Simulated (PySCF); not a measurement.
This PySCF input asks for the NMR shieldings of `C[SiH](C)CCC#CCCl`, C₇H₁₃ClSi; the geometry comes from GFN2-xTB.

```python
import basis_set_exchange as bse
import numpy as np
from pyscf import gto, dft
from pyscf.prop import nmr

atoms = """
C    -2.959970   -1.539519    0.593977
Si   -1.954906   -0.339392   -0.484385
C    -2.642256    1.427606   -0.312255
C    -0.132029   -0.378964    0.085892
C     0.769759    0.546610   -0.736252
C     2.152033    0.436332   -0.320987
C     3.277070    0.323790    0.082248
C     4.644733    0.144151    0.492253
Cl    5.464979   -1.067793   -0.569605
H    -3.999152   -1.564780    0.281819
H    -2.940193   -1.252951    1.641636
H    -2.573110   -2.551490    0.524768
H    -2.023751   -0.754208   -1.898786
H    -2.153118    2.115461   -0.995727
H    -2.506314    1.812789    0.694878
H    -3.705415    1.455663   -0.530605
H     0.257817   -1.395730    0.015986
H    -0.056464   -0.094923    1.137457
H     0.444930    1.583913   -0.622387
H     0.704630    0.287156   -1.796357
H     4.706047   -0.244941    1.509795
H     5.214268    1.070604    0.404217
"""
names = dict.fromkeys(["C", "Si", "Cl", "H"], "pcSseg-1")
basis = {el: gto.basis.parse(bse.get_basis(n, elements=[el], fmt="nwchem")) for el, n in names.items()}
mol = gto.M(atom=atoms, basis=basis, charge=0, verbose=0)
mf = dft.RKS(mol, xc="PBE0")
mf.grids.level = 2
mf.grids.alignment = dft.numint.BLKSIZE   # the property module wants whole blocks of grid points
mf.conv_tol = 1e-9
mf.kernel()

calc = nmr.RKS(mf)   # GIAO
C = mf.mo_coeff
Co = C[:, mf.mo_occ > 0]
resp = mf.gen_response(singlet=True, hermi=2)
def vind(x):   # induced exchange potential for any number of trial vectors
    d = np.einsum("pi,xij,qj->xpq", C, 2 * x.reshape(-1, C.shape[1], Co.shape[1]), Co, optimize=True)
    return np.einsum("xpq,pi,qj->xij", resp(d - d.transpose(0, 2, 1)), C, Co, optimize=True).ravel()
mo1, _ = nmr.rhf.solve_mo1(calc, with_cphf=vind)
sigma = calc.kernel(mo1)
for i, s in enumerate(sigma):   # ppm
    print("%2d %-2s %9.2f" % (i, mol.atom_pure_symbol(i), np.trace(s) / 3))
```

Problem. What are the results?

Solution. 
```
 0 C     190.12
 1 Si    365.22
 2 C     191.82
 3 C     167.22
 4 C     169.70
 5 C      86.54
 6 C     105.11
 7 C     148.18
 8 Cl    796.38
 9 H      31.61
10 H      31.67
11 H      31.57
12 H      27.40
13 H      31.57
14 H      31.84
15 H      31.62
16 H      30.66
17 H      30.88
18 H      29.51
19 H      29.46
20 H      27.43
21 H      27.46
```

These numbers come from an equivalent density-fitted implementation of the same equations, which agrees with the script to about 0.01 ppm for H and up to a few tenths of a ppm for heavy atoms, so last digits may differ.

Problem. Turn these shieldings into chemical shifts. δ = σ(ref) − σ, references computed at the same level: 13C (186.93 ppm), 29Si (349.16 ppm), 1H (31.72 ppm) against TMS; HCl for 35Cl (949.78 ppm).

Solution. Averaging equivalent atoms: C 5: 100.4; C 6: 81.8; C 7: 38.7; C 3: 19.7; C 4: 17.2; C 0/2: -4.0; Si 1: -16.1; Cl 8: 153; H 12: 4.32; H 20/21: 4.27; H 18/19: 2.23; H 16/17: 0.95; H 9/10/11/13/14/15: 0.07 ppm. 

Size and cost of the density-fitted run: 232 basis functions, 110 s wall time on 1 thread of an Arm Neoverse N1, shared host; peak memory 1.1 GiB.
